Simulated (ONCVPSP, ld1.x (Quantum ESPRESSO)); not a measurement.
## Hardness and transferability of assorted potentials

Generated with ld1.x 7.5 (TM, RRKJ, ultrasoft, PAW), atompaw 4.2 or ONCVPSP 4.0.1. The cutoff is in Ry: for ld1.x and atompaw files where the sum of valence levels is converged to 10 mRy in a Bessel basis, for ONCV files where the hardest occupied wave has 1 mHa per electron of residual kinetic energy. The error is the largest all-electron minus pseudo excitation energy over each file’s own four to seven test configurations (ionisations up to +4, promotions, holes and added fractions of an electron), all of which were solved. The labels leave out finer settings (local radius, basis sizes, second energies), which also bear on the numbers. Spin-polarised tests are not counted. The rows are a selection from randomly drawn settings: files with unsolved tests, undetermined cutoffs or missed reference levels are left out.

A true bound ghost makes a file unfit for plane-wave use even where its test errors are small: the radial tests pick states by their node count and pass the ghost by.

```tsv
element	potential	cutoff (Ry)	largest error (meV)	bound ghosts
V	ONCV, PBE, non-relativistic, rc 1.60/1.30/2.30 (spd), local smoothed, core correction yes, reference 3s2 3p6 3d3 4s1, qcut 7/12.9/5.6, projectors 3/2/2	64	+337	none
Cu	ONCV, LDA (Perdew-Wang 92), scalar-relativistic, rc 0.80/1.20/1.30 (spd), local smoothed, core correction no, reference 3s2 3p6 3d8, qcut 7.1/11.9/9.8, projectors 1/2/2	383	+335	none
Hf	TM, PBE, scalar-relativistic, rc 3.05/3.50/1.95 (spd), local s, core correction yes, reference 5d2 6s1.75 6p0.25	25	-59	none
Re	ONCV, PBEsol, scalar-relativistic, rc 1.65/1.35/2.25 (spd), local smoothed, core correction yes, reference 5s2 5p6 5d5 6s2, qcut 7.1/6.1/6.1, projectors 2/2/2	153	-25	s
Pt	ONCV, LDA (Perdew-Zunger), scalar-relativistic, rc 1.75/1.75/1.55 (spd), local smoothed, core correction yes, reference 5s2 5p6 5d9.5 6s0.5, qcut 5.8/10/6.5, projectors 2/1/2	62	-8.2	none
Lr	ONCV, LDA (Perdew-Wang 92), scalar-relativistic, rc 2.15/1.70/2.30/1.40 (spdf), local smoothed, core correction yes, reference 5f14 6s2 6p6 7s2, qcut 4.9/4.2/3.6/12.9, projectors 3/2/2/2	130	-26	none
```

Task: Fill in the row for Mn: ONCV, Wu-Cohen, fully relativistic, rc 2.30/2.10/1.70 (spd), local smoothed, core correction yes, reference 3d5 4s1.5, qcut 3.3/4.2/10, projectors 2/2/2.

Result: cutoff 71 Ry, largest error -490 meV, bound ghosts: p3/2, p1/2.

Task: Fill in the row for N: ONCV, PBE, scalar-relativistic, rc 1.00/2.05/1.85 (spd), local smoothed, core correction yes, reference 2s2 2p3, qcut 8.4/7/5.1, projectors 2/2/2.

Result: cutoff 58 Ry, largest error +1946 meV, bound ghosts: none.

Task: Fill in the row for Cf: ONCV, PBE, scalar-relativistic, rc 2.25/2.05/1.95/1.35 (spdf), local smoothed, core correction yes, reference 5f10 6s2 6p6 7s2, qcut 6.1/7.3/4.8/11.6, projectors 3/2/1/1.

Result: cutoff 119 Ry, largest error +27 meV, bound ghosts: s, p.

Cost: 9 timed runs behind this took 2.6 to 5.6 s of wall time each (median 4 s), on one thread (processor not recorded).
